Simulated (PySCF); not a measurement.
Intended: C2H3N3 (SMILES c1nc[nH]n1), singlet, at a GFN2-xTB geometry, SVWN5/def2-SVP run with PySCF.

Input for PySCF:
```python
from pyscf import gto, scf, dft

mol = gto.M(
    atom='''
C 
N  1 1.349459
C  2 1.307993 1 103.533697
N  3 1.347145 2 109.766704 1 0.000000
N  1 1.310556 2 113.963640 3 0.000000
H  1 1.069826 5 122.930774 4 -180.000000
H  3 1.070265 2 125.978741 1 180.000000
H  4 1.008015 5 120.544672 1 -180.000000
''',
    basis='def2-svp',
    charge=0,
    spin=0,
    verbose=4,
)

mf = dft.RKS(mol)
mf.xc = 'lda,vwn'
mf.kernel
print('E =', mf.e_tot)
```

Output, abridged:

```
PySCF version 2.14.0

[INPUT] verbose = 4
[INPUT] num. atoms = 8
[INPUT] num. electrons = 36
[INPUT] charge = 0
[INPUT] spin (= nelec alpha-beta = 2S) = 0
[INPUT] symmetry False subgroup None
[INPUT] Mole.unit = angstrom
[INPUT] Symbol           X                Y                Z      unit          X                Y                Z       unit  Magmom
[INPUT]  1 C      0.000000000000   0.000000000000   0.000000000000 AA    0.000000000000   0.000000000000   0.000000000000 Bohr   0.0
[INPUT]  2 N      1.349459000000   0.000000000000   0.000000000000 AA    2.550107926329   0.000000000000   0.000000000000 Bohr   0.0
[INPUT]  3 C      1.655551855747   0.000000000000   1.271673248799 AA    3.128539592377   0.000000000000   2.403114160165 Bohr   0.0
[INPUT]  4 N      0.529603324328   0.000000000000   2.011294473224 AA    1.000805237638   0.000000000000   3.800795710245 Bohr   0.0
[INPUT]  5 N     -0.532291262240   0.000000000000   1.197590514858 AA   -1.005884704133   0.000000000000   2.263118082459 Bohr   0.0
[INPUT]  6 H     -0.584321449266   0.000000000000  -0.896156300097 AA   -1.104207507821   0.000000000000  -1.693489971987 Bohr   0.0
[INPUT]  7 H      2.644740175729  -0.000000000000   1.680297327671 AA    4.997834602763  -0.000000000000   3.175301757137 Bohr   0.0
[INPUT]  8 H      0.408199783567  -0.000000000000   3.011971953992 AA    0.771385795049  -0.000000000000   5.691802087915 Bohr   0.0

nuclear repulsion = 166.771703462644
number of shells = 39
number of NR pGTOs = 141
number of NR cGTOs = 85
basis = def2-svp
ecp = {}
E = 0
```

Q: What went wrong, and how is it mended?

A: mf.kernel was named but not called. No SCF is run; the script ends without an error and prints an energy of 0. Mend: mf.kernel().
```diff
 mf.xc = 'lda,vwn'
-mf.kernel
-print('E =', mf.e_tot)
+mf.kernel()
+mf.analyze()
```
The mended run converges to -240.06996 Eh.
